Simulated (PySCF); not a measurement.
Isomers of C3H9FO3Si2, one GFN2-xTB conformer each. Single-point energies are computed at PBE0/pcSseg-1 (PySCF, gas phase, no added dispersion term), electronic only.

```csv
SMILES,GFN2-xTB relative energy (kcal/mol)
CO[C@H](F)[SiH2][SiH2]C(=O)O,185.7
COC[C@@H]1O[Si@H](F)O[SiH2]1,42.6
F[Si]1(O[SiH3])OCCCO1,0.0
CCO[C@@H]1O[Si@@H](F)O[SiH2]1,35.4
```

Conformers: `[CH3:1][O:2][C@H:3]([F:4])[SiH2:5][SiH2:6][C:7](=[O:8])[OH:9]` with C1–O2–C3–F4 -67°, O2–C3–Si5–Si6 43°, C3–Si5–Si6–C7 176°, Si5–Si6–C7–O8 -159°, Si6–C7–O9–H 178°; `[CH3:1][O:2][CH2:3][C@@H:4]1[O:5][Si@H:6]([F:7])[O:8][SiH2:9]1` with C1–O2–C3–C4 -172°, O2–C3–C4–O5 168°; `[F:1][Si:2]1([O:3][SiH3:4])[O:5][CH2:6][CH2:7][CH2:8][O:9]1` with F1–Si2–O3–Si4 -36°, F1–Si2–O5–C6 101°, Si2–O5–C6–C7 40°, O5–C6–C7–C8 -61°, C6–C7–C8–O9 60°; `[CH3:1][CH2:2][O:3][C@@H:4]1[O:5][Si@@H:6]([F:7])[O:8][SiH2:9]1` with C1–C2–O3–C4 178°, C2–O3–C4–O5 -64°, O3–C4–O5–Si6 -95°, C4–O5–Si6–F7 -131°, O5–Si6–O8–Si9 6°, Si6–O8–Si9–C4 3°.

Task: What does PBE0/pcSseg-1 give for the same structures?

Result: 
| SMILES | PBE0/pcSseg-1 E (Eh) | PBE0/pcSseg-1 (kcal/mol) | GFN2-xTB (kcal/mol) | point group |
| --- | --- | --- | --- | --- |
| F[Si]1(O[SiH3])OCCCO1 | -1023.67449 | 0.0 | 0.0 | C1 |
| CCO[C@@H]1O[Si@@H](F)O[SiH2]1 | -1023.62010 | 34.1 | 35.4 | C1 |
| COC[C@@H]1O[Si@H](F)O[SiH2]1 | -1023.60966 | 40.7 | 42.6 | C1 |
| CO[C@H](F)[SiH2][SiH2]C(=O)O | -1023.44373 | 144.8 | 185.7 | C1 |

Both levels put the same isomer lowest; measured from each level's own lowest isomer, the values differ by up to 40.9 kcal/mol (CO[C@H](F)[SiH2][SiH2]C(=O)O: 185.7 against 144.8). As drawn, the lowest has an Si–O bond and an Si–F bond, which the highest lacks; the highest has a C=O bond, an O–H bond and a C(=O)–O unit, which the lowest lacks.

Task: Which frontier levels, dipoles and rotational constants go with these structures?

Result: 
```csv
SMILES,"HOMO (eV, PBE0/pcSseg-1)",LUMO (eV),dipole (D),"A, B, C (MHz)"
F[Si]1(O[SiH3])OCCCO1,-8.53,0.29,2.60,"2353, 739.9, 721.4"
CCO[C@@H]1O[Si@@H](F)O[SiH2]1,-8.16,0.13,2.58,"2049, 758.5, 618.6"
COC[C@@H]1O[Si@H](F)O[SiH2]1,-7.85,0.33,2.72,"2359, 694.4, 617.5"
CO[C@H](F)[SiH2][SiH2]C(=O)O,-7.60,-0.68,3.15,"2451, 512.6, 481.4"
```

Timing: 4 timed runs behind this (PBE0/pcSseg-1 NMR shielding; inputs of 18 atoms) needed 63 s to 1.9 min of wall time each, on one thread of Arm Neoverse N1 or Intel Xeon at 2.5 GHz. The hosts were shared, so the times are rough.
